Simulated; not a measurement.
Minus the highest occupied eigenvalue as an estimate of the ionisation energy, Ir to Ir19+. The LB94 potential has the -1/r tail that LDA and GGA lack but no energy functional. Method: scalar-relativistic Kohn-Sham, LB94 model potential, spin-polarised, spherical densities, finite nucleus; open shells are filled with parallel spins first (spin-orbit coupling, left out, can overturn this in heavy ions); Fermi nuclear charge, rms radius 5.4032 fm; computed with a radial shooting solver on a logarithmic mesh with Libxc functionals.

species           configuration     HOMO  -e(HOMO) (eV)  <r> (bohr)  IE, NIST (eV)       kind
Ir            [Xe] 4f14 5d7 6s2  6s down         10.306        2.81          8.967       exp.
Ir+           [Xe] 4f14 5d7 6s1    6s up         19.625        2.60           17.0  semi-emp.
Ir2+              [Xe] 4f14 5d7  5d down         31.295        1.60             28     theory
Ir3+              [Xe] 4f14 5d6  5d down         44.524        1.52             40     theory
Ir4+              [Xe] 4f14 5d5    5d up         59.644        1.48             57     theory
Ir5+              [Xe] 4f14 5d4    5d up         74.600        1.43             72     theory
Ir6+              [Xe] 4f14 5d3    5d up         90.367        1.38             89     theory
Ir7+              [Xe] 4f14 5d2    5d up         106.90        1.34            105     theory
Ir8+              [Xe] 4f14 5d1    5d up         124.19        1.30            123  semi-emp.
Ir9+                  [Xe] 4f14       5p         199.60        1.06            195  semi-emp.
Ir10+    [Kr] 4d10 4f14 5s2 5p5  5p down         221.04        1.04            217     theory
Ir11+    [Kr] 4d10 4f14 5s2 5p4  5p down         243.08        1.02            240     theory
Ir12+    [Kr] 4d10 4f14 5s2 5p3    5p up         266.41        1.01            264     theory
Ir13+    [Kr] 4d10 4f14 5s2 5p2    5p up         289.20       0.998            303     theory
Ir14+    [Kr] 4d10 4f14 5s2 5p1    5p up         312.54       0.983            329     theory
Ir15+        [Kr] 4d10 4f14 5s2       4f         373.63       0.509            356     theory
Ir16+        [Kr] 4d10 4f13 5s2  4f down         412.35       0.498            407     theory
Ir17+        [Kr] 4d10 4f12 5s2  5s down         448.80       0.861            445     theory
Ir18+        [Kr] 4d10 4f12 5s1    5s up         477.51       0.852            472     theory
Ir19+            [Kr] 4d10 4f12  4f down         515.91       0.483            510     theory

Reference values: NIST Atomic Spectra Database (exp. = measured, semi-emp. = semi-empirical, theory = theoretical value adopted there). Open shells are spherical and high-spin; term and fine-structure splittings are not resolved. Spin-orbit splitting is averaged out at the scalar-relativistic level.

Timing: 20 timed runs behind this needed 0.2 to 2.9 s of wall time each (median 0.24 s), on one thread (processor not recorded).
